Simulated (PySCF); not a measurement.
Structure with atom numbers: `[OH:1][CH2:2][c:3]1[cH:4][cH:5][cH:6][o:7]1`. Hydrogens are named by the atom that carries them.

- σ from GIAO-B97-2/pcSseg-2
- PBE0-D3(BJ)/def2-TZVP structure
- program: PySCF 2.14.0 with density-fitted response routines
- relativity neglected, gas phase, single conformer, fast rotation and ring inversion assumed for equivalent nuclei

Referencing at the same level of theory: ¹³C, ¹H vs TMS; H2O for ¹⁷O.

| atoms | nucleus | count | δ (ppm) |
| --- | --- | --- | --- |
| H(O1) | ¹H | 1 | ? |
| O1 | ¹⁷O | 1 | 42.4 |
| H(C6) | ¹H | 1 | ? |
| C3 | ¹³C | 1 | 163.6 |
| H(C4) | ¹H | 1 | 6.44 |
| C5 | ¹³C | 1 | 116.9 |
| H(C2) | ¹H | 2 | 4.57 |
| C2 | ¹³C | 1 | 62.6 |
| H(C5) | ¹H | 1 | 6.56 |
| C6 | ¹³C | 1 | ? |
| O7 | ¹⁷O | 1 | 296.1 |
| C4 | ¹³C | 1 | ? |

Problem. Fill in the missing shifts.

Solution. 
- C6: 148.7 ppm, aromatic CH next to the ring oxygen
- C4: 113.9 ppm, aromatic CH
- H(C6): 7.56 ppm, hydrogen on an aromatic CH next to the ring oxygen; the ring current deshields protons in the ring plane
- H(O1): 0.90 ppm, hydrogen on an alcohol oxygen; labile proton, position sensitive to the medium

OH/NH shifts are gas-phase values; hydrogen bonding in solution moves them, usually downfield. Shifts are as computed. Against solution values, carbons near 30 ppm lie about +3 ppm off and those near 130 ppm about +7 ppm. Of 1211 compounds with measured shifts, 218 miss one by over three times the rms of a fit or turn the order of signals round; such compounds aren't used in these exercises. Unscaled 17O shifts of doubly bonded oxygen tend to come out too high, by tens of ppm or more. Experimental scales use liquid or dissolved standards, which lie at an offset from isolated H2O (liquid H2O: subtract about 36 ppm).

Timing: the B97-2/pcSseg-2 NMR shielding run behind this (13 atoms in its input) needed 88 s on one thread of Arm Neoverse N1, with a peak memory of 1.3 GiB. The host was shared, so the time is rough.
